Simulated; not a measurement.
Cost and result up the ladder for Si(OMe)2H2 (C₂H₈O₂Si) (13 atoms). Total charge 0; singlet. Geometry: PBE0-D4/def2-SVP.

```
atom    x (Å)    y (Å)    z (Å)
 Si1  -1.0005   0.1477  -0.6250
  O2   0.1597  -0.9747  -1.0013
  C3   0.4698  -2.0907  -0.2126
  H4  -0.4343  -2.6538   0.0869
  H5   1.0112  -1.8054   0.7073
  H6   1.1147  -2.7689  -0.7925
  O7  -0.6156   1.0420   0.7164
  C8   0.4450   1.9556   0.7840
  H9   0.4536   2.6490  -0.0780
 H10   1.4244   1.4455   0.8182
 H11   0.3401   2.5561   1.7009
 H12  -2.2825  -0.5234  -0.2771
 H13  -1.0856   1.0209  -1.8271
```

The program on 4 threads of Intel Xeon on a shared host. Times are rough, and most runs start from the orbitals of an earlier one. ωB97M-V/def2-TZVP serves as the yardstick here, not as an exact answer. Differences are given only for rows in sets of like size (and for xTB, whose basis is part of the method), since another set adds its own error. Binding counts from free atoms at the same level (Si triplet, O triplet, C triplet, H doublet; other spins of the atoms weren't run), without zero-point energy or a counterpoise term.

Correlated methods freeze 9 core orbitals.

Correlated methods converge slowly with the basis.

| level | functions | wall time | binding energy per atom (eV) | difference from ωB97M-V/def2-TZVP (eV) |
| --- | --- | --- | --- | --- |
| PBE-D4/def2-SVP | 114 | 3.2 s | 3.94 | – |
| PBE0-D4/def2-SVP | 114 | 3.6 s | 3.87 | – |
| revPBE-D4/def2-TZVP | 209 | 7.1 s | 3.84 | -0.05 |
| PBE-D4/def2-TZVP (with forces) | 209 | 9.5 s | 3.94 | 0.04 |
| r2SCAN-D4/def2-TZVP | 209 | 9.6 s | 3.89 | -0.01 |
| PBE0-D4/def2-TZVP | 209 | 14 s | 3.87 | -0.03 |
| ωB97M-V/def2-TZVP | 209 | 19 s | 3.90 | 0.00 |
| CCSD(T)/def2-TZVP | 209 | 2.1 min | 3.76 | -0.14 |
